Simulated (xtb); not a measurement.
F3In (SMILES [F][In]([F])[F]), singlet, from a rough starting geometry (GFN-xTB shapes and energies of metal compounds can be far from the true ones).

Input for xtb:
```
$ xtb mol.xyz --gfn 2 --opt vtight --json

# file mol.xyz
4

In    -0.01643225    -0.00083315    -0.00645999
F     -1.64942722    -1.06852728     0.00756209
F      0.05228798     1.85305683    -0.71580287
F      1.65447105    -0.84627446     0.60132918
```

Problem. What does this run give for the dipole moment, total energy at the end of the optimisation, HOMO-LUMO gap?

Solution. 
```
Property                                          Result
-------------------------------------------  -----------
dipole moment                                     0.00 D
total energy at the end of the optimisation  -15.4920 Eh
HOMO-LUMO gap                                    2.63 eV
```
